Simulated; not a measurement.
Reactions of `[NH2][Ge][N]([SiH3])[SiH3]`.

Calculated with an electronic-structure code (gas phase, PBE0-D4/def2-TZVP geometries, no zero-point term in ΔE). CCSD(T)/CBS adds triple-zeta CCSD(T) − MP2 to the extrapolated MP2 energy (def2 sets, frozen cores). This one scheme is used for every species, atoms too. For atomizations the MP2-based limit and the directly extrapolated one differ by several kJ/mol either way, and by 10 to 25 for some Ge, Se and Sn compounds, so smaller differences from it don't rank the levels. Functionals use def2-TZVPP. Open shells (•) are unrestricted, without spin–orbit coupling. Spin–orbit coupling would lower the free atoms: a little for Si; clearly for Ge. Bonds to Ge, Se are less sure, by a few kJ/mol each and by 10 to 20 or more in all where they break to atoms, as the def2 sets lack core-valence functions. Scalar relativity is left out up to krypton. One conformer a species, not always the lowest.

```tsv
reaction	r2SCAN-D4 (kJ/mol)	PBE0-D4 (kJ/mol)	ωB97X-V (kJ/mol)
`[NH2][Ge][N]([SiH3])[SiH3]` → Ge• + 8 H• + 2 N• + 2 Si•	4126	4098	4188
`[NH2][Ge][N]([SiH3])[SiH3]` + `CNC` → `C[N](C)[Ge][NH2]` + `[SiH3]N[SiH3]`	6	9	7
`[NH2][Ge][N]([SiH3])[SiH3]` + H₂O → `[NH2][Ge][OH]` + `[SiH3]N[SiH3]`	-14	-8	-19
`[NH2][Ge][N]([SiH3])[SiH3]` + NH₃ → `[NH2][Ge][NH2]` + `[SiH3]N[SiH3]`	12	15	8
`[NH2][Ge][N]([SiH3])[SiH3]` + HCl → `[NH2][Ge][Cl]` + `[SiH3]N[SiH3]`	-67	-66	-67
`[NH2][Ge][N]([SiH3])[SiH3]` + H₂O → `[OH][Ge][N]([SiH3])[SiH3]` + NH₃	-25	-21	-25
`[NH2][Ge][N]([SiH3])[SiH3]` + H–F → `[NH2][Ge][F]` + `[SiH3]N[SiH3]`	-59	-50	-64
`[NH2][Ge][N]([SiH3])[SiH3]` + H₂S → `[NH2][Ge][SH]` + `[SiH3]N[SiH3]`	-37	-37	-32
`[NH2][Ge][N]([SiH3])[SiH3]` + `[SiH3]C[SeH]` → `[SiH3][N]([SiH3])[GeH]` + `NC([SiH3])[SeH]`	164	156	158
`[NH2][Ge][N]([SiH3])[SiH3]` + H₂ → `[SiH3][N]([SiH3])[GeH]` + NH₃	57	47	49
```

(1) Give the CCSD(T)/CBS values in the same order. (Estimate.)

Largest T1 diagnostic: 0.014, for `[NH2][Ge][F]`.

Results:

(1) The program gave: 4167, 8, -4, 17, -58, -19, -44, -28, 162, 51 kJ/mol.

Wall times of runs on species here (2 to 13 atoms): PBE0-D4/def2-TZVPP single point (19 runs), 0.05 to 6 s each; wB97X-V/def2-TZVPP single point (19 runs), 0.15 to 13 s each; PBE0-D4/def2-TZVP relaxation (19 runs), 0.15 to 96 s each; PBE0-D4/def2-TZVP vibrational analysis (18 runs), 0.15 s to 4.8 min each. They ran on 2 to 4 threads of various AMD EPYC, Arm Neoverse and Intel Xeon processors (where recorded). Some hosts were shared, so the times are rough. The program was a development build.
